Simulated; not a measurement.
The manganese ion Mn3+, configuration [Ne] 3s1.75 3p6 3d4 4p0.25 (fractional occupations, a model configuration).

Calculated with a radial shooting solver on a logarithmic mesh with Libxc functionals: non-relativistic Kohn-Sham, PBE, spin-polarised, spherical densities, point nucleus; open shells are filled with parallel spins first.

Energy parts (eV):
part                      energy
total                 -31232.619
kinetic                31209.425
electron-nucleus      -73374.330
Hartree                12310.628
exchange-correlation   -1378.342

Orbitals (lengths in bohr, moments of r in powers of bohr):
1s up: occ. 1; eigenvalue (eV) -6413.838; <r^4> 0.00006599
1s down: occ. 1; eigenvalue (eV) -6413.707; <r^4> 0.00006598
2s up: occ. 1; eigenvalue (eV) -773.4949; <r^4> 0.01552
2s down: occ. 1; eigenvalue (eV) -771.2746; <r^4> 0.01537
2p up: occ. 3; eigenvalue (eV) -668.5894; <r^4> 0.01172
2p down: occ. 3; eigenvalue (eV) -666.8855; <r^4> 0.01158
3s up: occ. 1; eigenvalue (eV) -124.5955; <r^4> 1.090
3s down: occ. 0.75; eigenvalue (eV) -119.2482; <r^4> 1.119
3p up: occ. 3; eigenvalue (eV) -94.3602; <r^4> 1.432
3p down: occ. 3; eigenvalue (eV) -89.1228; <r^4> 1.495
3d up: occ. 4; eigenvalue (eV) -45.5545; <r^4> 3.477
3d down: occ. 0; eigenvalue (eV) -40.6069; <r^4> 4.073
4s up: occ. 0; eigenvalue (eV) -31.5243; <r^4> 54.08
4p up: occ. 0.25; eigenvalue (eV) -24.7974; <r^4> 91.45
4d up: occ. 0; eigenvalue (eV) -15.5003; <r^4> 292.9

The highest occupied level is 4p up at -24.797 eV. The configuration is held as typed, so some empty levels lie below it. The spin density at the nucleus is 14.92 e/bohr^3 (1s 0.09, 2s -1.68, 3s 16.51), a Fermi contact field of 782 T.

The calculation behind this took 0.13 s of wall time on one thread (processor not recorded).
